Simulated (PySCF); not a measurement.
## Small edits and their spectra

Starting compound: SMILES C=Cc1nc(O[SiH3])no1, C$_{4}$H$_{6}$N$_{2}$O$_{2}$Si.

¹H NMR (500 MHz, computed): δ 7.18 (m, 1H), 6.80 (m, 1H), 6.28 (m, 1H), 5.14 (s, 3H). ¹³C{¹H} NMR (computed): δ 183.1 (C), 177.6 (C), 136.6 (CH2), 128.2 (CH).

All values are calculated (PySCF 2.14): PBE0/pcSseg-1 with gauge-including orbitals, structure optimised with GFN2-xTB. Non-relativistic, single conformer, no solvent, equivalent nuclei averaged.

Shifts are taken against calculated references (same method and geometry level): ¹H (σref 31.72) and ¹³C (σref 186.93) against TMS. Where no couplings were computed, multiplicities follow the n + 1 count of equivalent neighbours, and m marks all less simple cases (inequivalent or close neighbours, rings, F or P nearby). Shifts are as computed. Against solution values, carbons near 30 ppm lie about +3 ppm off and those near 130 ppm about +5 ppm. Of 1309 compounds with measured shifts, 239 miss one by over three times the rms of a fit or turn the order of signals round; such compounds aren't used in these exercises.

Product 1. ¹H NMR (500 MHz, computed): δ 6.18 (m, 1H), 5.74 (m, 1H), 5.55 (m, 1H), 5.10 (s, 3H), 3.69 (d, 2H). ¹³C{¹H} NMR (computed): δ 184.4 (C), 177.6 (C), 141.0 (CH), 126.7 (CH2), 38.3 (CH2).

Product 2. ¹H NMR (500 MHz, computed): δ 7.47 (m, 1H), 7.03 (m, 1H), 6.33 (m, 1H), 5.60 (s, 2H), 5.30 (s, 3H). ¹³C{¹H} NMR (computed): δ 182.8 (C), 172.1 (C), 137.4 (CH2), 127.3 (CH).

Product 3. ¹H NMR (500 MHz, computed): δ 5.10 (s, 3H), 2.96 (q, 2H), 1.40 (t, 3H). ¹³C{¹H} NMR (computed): δ 188.0 (C), 177.3 (C), 25.6 (CH2), 16.1 (CH3).

Product 4. ¹H NMR (500 MHz, computed): δ 7.40 (m, 1H), 6.96 (m, 1H), 6.41 (m, 1H), 5.29 (s, 2H), 5.11 (s, 3H). ¹³C{¹H} NMR (computed): δ 183.7 (C), 174.9 (C), 139.3 (CH2), 127.2 (CH), 60.7 (CH2).

Each product comes from one edit: CH2 inserted into a C-C bond (`C=CCc1nc(O[SiH3])no1`); CH2 inserted into a C-O bond (`C=Cc1nc(CO[SiH3])no1`); SiH2 inserted into a C-O bond (`C=Cc1nc([SiH2]O[SiH3])no1`); H2 added to a C-C multiple bond (`CCc1nc(O[SiH3])no1`). Which is which?

Results:


- Product 1: CH2 inserted into a C-C bond, C=CCc1nc(O[SiH3])no1. δC 141.0: alkene CH; an sp2 carbon of a C=C bond. δC 126.7: terminal =CH2 carbon; an sp2 carbon of a C=C bond.
- Product 2: SiH2 inserted into a C-O bond, C=Cc1nc([SiH2]O[SiH3])no1. δC 137.4: terminal =CH2 carbon; the olefinic region. δC 127.3: alkene CH; as expected for a trigonal carbon in a double bond.
- Product 3: H2 added to a C-C multiple bond, CCc1nc(O[SiH3])no1. δC 16.1: methyl carbon; aliphatic region, no heteroatom directly attached. δH 2.96: hydrogen on an sp3 CH2 on an aromatic ring; benzylic-type position, deshielded by the ring.
- Product 4: CH2 inserted into a C-O bond, C=Cc1nc(CO[SiH3])no1. δC 127.2: alkene CH; as expected for a trigonal carbon in a double bond. δC 60.7: sp3 CH2 bonded to O, on an aromatic ring; pulled downfield by the heteroatom.

Cost: 5 timed runs behind this (PBE0/pcSseg-1 NMR shielding; inputs of 15 to 18 atoms) took 57 to 94 s of wall time each (median 82 s), on one thread of Arm Neoverse N1. The hosts were shared with other jobs, which can slow a run.
